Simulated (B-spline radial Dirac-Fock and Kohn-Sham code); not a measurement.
Ionisation of each subshell: Rn⁷³⁺

System: the Rn⁷³⁺ ion, 1s2 2s2 2p6 3s2 3p1; nuclear rms radius 5.6915 fm (A = 222).

The run's input, task.json:

```json
{"items": [{
  "Z": 86,
  "q": 73,
  "cfg": [[1, 0, 2], [2, 0, 2], [2, 1, 6], [3, 0, 2], [3, 1, 1]],
  "A": 222,
  "rrms": 5.6915,
  "do": ["binding"]
}]}
```

Launch: `python xray_run.py task.json out`

Method: multi-electron Dirac-Fock with separately optimised hole states, Breit and Lamb-shift corrections added in first order. Computed with a B-spline atomic structure program. No correlation. Energies are counted from the vacuum level.

All terms are in eV, carry their sign (relaxation lowers the binding energy) and add up to the binding energy; ⟨r⟩ is the mean radius of the orbital in the initial state.

```
subshell  −ε (Koopmans)  relaxation    Gaunt  retardation      QED  binding energy  ⟨r⟩ (bohr)
      1s       105914.6      -30.65  -405.55        35.26  -202.50        105311.2       0.015
      2s        24667.3       -4.88   -46.78         3.16   -33.18         24585.6       0.062
   2p1/2        24023.2       -7.51   -79.37         6.89    -2.02         23941.2       0.050
   2p3/2        21192.2       -5.25   -50.19        11.38    -4.39         21143.8       0.059
      3s         9998.1       -0.41   -12.42         1.36    -9.18          9977.5       0.151
      3p         9290.9       -0.41   -15.35         3.23    -1.35          9277.0       0.154
```

For the deepest level, K (1s), the Breit terms make up -0.352 % of the binding energy, QED -0.192 % and orbital relaxation -0.029 %.

Going to the tabulated ground configuration of the next ion removes an electron from M2,3 (3p), computed at 9277.0 eV. NIST lists 9780 ± 90 eV as the ionisation energy of this species (theoretical), +503.00 eV from the computed value. Where a p, d or f shell is open in either ion the computed value averages over both j values and all terms, while the table refers to the lowest levels; that difference holds spin-orbit splitting (largest in heavy or highly charged ions), term energies where several electrons share open shells, and correlation, and it can reach 10 % or more.
